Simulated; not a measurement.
Input (SVWN5/def2-TZVPD):

Input:
```yaml
crystal:
  periodic: [false, false, false]
  atoms:
    - {symbol: F, position_ang: [-1.12968485, -0.21998396, 0.01408414]}
    - {symbol: C, position_ang: [-0.02344835, 0.49606341, 0.02044072]}
    - {symbol: F, position_ang: [1.14531708, -0.11072499, -0.02771129]}
basis:
  gaussian:
    orbitals: def2-TZVPD
hamiltonian:
  xc: {name: SVWN5}
magnetization: {spin_polarized: true, initial_magnetization: 2}
output: {forces: true}
```

End of the output:

```
WARN dft: RAYON_NUM_THREADS=1 ignored (pool sized by the plan → 1); use --threads N
Functional definition: SVWN5
integrals: 0.02 GiB planned
568 factors; their error is unknown
mean field: 0.31 GiB planned
mean field evaluation 1: about -6424.1927 eV, gradient 1.5e1 eV
mean field evaluation 2: about -6424.2974 eV, gradient 1.5e1 eV
mean field evaluation 4: about -6424.9574 eV, gradient 1.7e0 eV
mean field evaluation 8: about -6424.9612 eV, gradient 1.5e-2 eV
mean field evaluation 16: about -6424.9612 eV, gradient 1.6e-5 eV
mean field -6424.96115902 eV, -236.1129675989 hartree, gradient 1.6e-5 eV, S^2 2.002582; 0 other end points of the search recorded, 0 dependent functions left out
the calculation of the forces begins
reference -6424.96120309 eV, -236.1129692183 hartree; 13, 11 occupied and 104, 106 virtual orbitals, 568 factors
Total energy: -6424.96120309 eV, -236.1129692183 hartree
Atom 0 at    -1.129685    -0.219984     0.014084 Å, force     0.453798     0.248870     0.000802 eV/Å
Atom 1 at    -0.023448     0.496063     0.020441 Å, force     0.021419    -0.453123    -0.018671 eV/Å
Atom 2 at     1.145317    -0.110725    -0.027711 Å, force    -0.475217     0.204253     0.017869 eV/Å
Dipole moment:    -0.001421     0.030062     0.001239 e Å
```
